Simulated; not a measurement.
# Energy profile

The step: C₂H₇BClN ([CH3][N]([CH3])[BH][Cl]) → C₂H₅BClN ([CH3][N]1[CH2][B]1[Cl]) + H₂; bonds formed: B1–C5, H2–H6; bonds broken: B1–H2, C5–H6 (atoms numbered as in the saddle structure below).

B1  (-0.359, 0.318, -1.062)
H2  (-0.827, -0.917, -1.114)
N3  (-0.100, 0.614, 0.340)
C4  (-0.442, -0.209, 1.472)
C5  (1.096, 0.368, -0.385)
H6  (0.027, -0.881, -1.458)
Cl7  (-1.151, 1.283, -2.335)
H8  (0.075, 0.150, 2.365)
H9  (-1.516, -0.151, 1.653)
H10  (-0.168, -1.267, 1.331)
H11  (1.663, -0.538, -0.158)
H12  (1.701, 1.230, -0.650)
(Å)

Electronic energies by CCSD(T) at an estimated basis limit (MP2 extrapolated from triple and quadruple zeta, plus CCSD(T) − MP2 in triple zeta), on PBE0-D4/def2-TZVP structures; C2H7BClN, singlet; no counterpoise correction. Computed with an electronic-structure code (basis: def2-TZVPP and def2-QZVPP); correlated methods freeze the cores. Extrapolation: Hartree–Fock as exp(−7.88 √X), correlation as X^−2.97.

(1) Give the profile in eV, counted from the start structure. (An estimate is asked for; the value comes from the calculation.)

No T1 diagnostic of these runs exceeds 0.012.

## Answers

(1) The calculation gives:
```
                                                                                                                             point     eV
                                                                                                                   start structure  0.000
                                                                                                                            saddle  3.368
                                                                                                                     end structure  2.487
separated: C2H5BClN (linked as [CH3][N]1[CH2][B]1[Cl]; B1, N3, C4, C5, Cl7, H8, H9, H10, H11, H12; singlet) + H2 (H2, H6; singlet)  2.523
```

For scale, one of the runs: CCSD(T)/def2-TZVPP, 264 basis functions, launched by `dft run in.yaml --threads 8 --pin off --events-out ev --progress --plain --max-ram 19148MiB`. The run took 54 s on 8 CPU threads of an Intel Xeon Platinum 8488C (shared host), with 6.6 GiB of host memory at its peak.
